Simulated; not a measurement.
Calculated with an electronic-structure code (gas phase, PBE0-D4/def2-TZVP geometries, no zero-point term in ΔE). CCSD(T)/CBS is the MP2 limit (def2-TZVPP, def2-QZVPP) plus CCSD(T) − MP2 in def2-TZVPP, frozen cores. DFT in def2-TZVPP. One conformer a species, not always the lowest.

Consider the substitution at a C–C bond: `CCC(=O)OC` + `[OH][Al]([F])[F]` → `CC[O][Al]([F])[F]` + `COC=O`.

```csv
species,PBE-D4 energy (Eh)
`CCC(=O)OC`,-307.46414
`[OH][Al]([F])[F]`,-517.88629
`CC[O][Al]([F])[F]`,-596.41669
`COC=O`,-228.90638
```

Work out ΔE.

ΔE = (-596.41669) + (-228.90638) − (-307.46414) − (-517.88629) = 0.02736 Eh = +17.2 kcal/mol. CCSD(T)/CBS gives +19.0 kcal/mol.

Largest T1 diagnostic among the species: 0.015.

Leaving LDA and LC-ωPBE aside and taking each functional with its dispersion term where it has one, the values, not all of them listed here, spread over 3.7 kcal/mol, from BLYP-D4 to PBE-QIDH. LDA lies +1.6 kcal/mol from PBE without D4. At CCSD(T), def2-SVP lies −3.4 kcal/mol from the extrapolated value and def2-TZVPP −0.6 kcal/mol.

Wall-clock times of runs on species here: PBE0-D4/def2-TZVP vibrational analysis (4 runs), 28 s to 2.4 min each. They ran on 2 to 4 threads of AMD EPYC 7R13 or Arm Neoverse V2 (where recorded), plus one NVIDIA H100 GPU for one of the runs. Some shared hosts and GPUs; development build.
